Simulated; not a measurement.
The numbers below are computed, except where a source is named.
Problem. Coulomb parameter of the 4f shell of the terbium ion Tb+ in the model configuration [Xe] 4f8 5d1 6s1, as a second difference U = [E(n + 1) + E(n - 1) - 2 E(n)] / (1)^2 with all orbitals relaxed. "Bare": the charge of the atom changes with n. "Screened": the 5d shell takes up the change at fixed total charge, which measures U(4f,4f) + U(5d,5d) - 2 U(4f,5d). Level of theory: Dirac Kohn-Sham, PBEsol, spin-unpolarised, spherical densities, finite nucleus; open shells are shared between the two j in proportion to 2j + 1; Fermi nuclear charge, rms radius 5.06 fm (a radial shooting solver on a logarithmic mesh with Libxc functionals). Estimate both.

Solution. U(bare) = 15.406 eV, U(screened by 5d) = 5.035 eV, against the Slater integral F0(4f,4f) = 30.159 eV with frozen orbitals.

Run times: 5 timed runs behind this took 0.27 to 0.28 s of wall time each (median 0.28 s), on one thread (processor not recorded).
